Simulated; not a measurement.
All-electron atom: Gd3+ in [Xe] 4f5 5d2 (not the ground configuration).

Calculated with a radial shooting solver on a logarithmic mesh with Libxc functionals: non-relativistic Kohn-Sham, XLYP, spin-unpolarised, spherical densities, point nucleus; relativity is left out, which matters for an element this heavy.

Energy parts (hartree):
| part | energy |
|---|---|
| total | -10821.8862 |
| kinetic | 10819.1056 |
| electron-nucleus | -25579.9846 |
| Hartree | 4177.6212 |
| exchange-correlation | -238.6284 |

Orbitals (lengths in bohr, moments of r in powers of bohr):
orbital,occ.,eigenvalue (hartree),<r^4>,<1/r>
1s,2,-1732.017,1.423e-06,63.46
2s,2,-277.2290,0.0002404,14.75
2p,6,-263.8336,0.0001533,14.78
3s,2,-62.53073,0.008956,5.561
3p,6,-56.57095,0.008201,5.501
3d,10,-45.45924,0.005931,5.400
4s,2,-13.62127,0.2137,2.388
4p,6,-11.28223,0.2428,2.298
4d,10,-7.10730,0.3322,2.102
4f,5,-1.97528,1.045,1.679
5s,2,-2.76912,6.163,0.9718
5p,6,-2.08572,9.390,0.8763
5d,2,-1.06582,32.47,0.6518
6s,0,-0.85812,167.6,0.4039
6p,0,-0.68893,275.2,0.3566

The highest occupied level is 5d at -29.003 eV. Virial ratio -V/T = 2.00026.

Timing: the calculation behind this took 0.17 s of wall time on one thread of Arm Neoverse N1. The host was shared, so the time is rough.
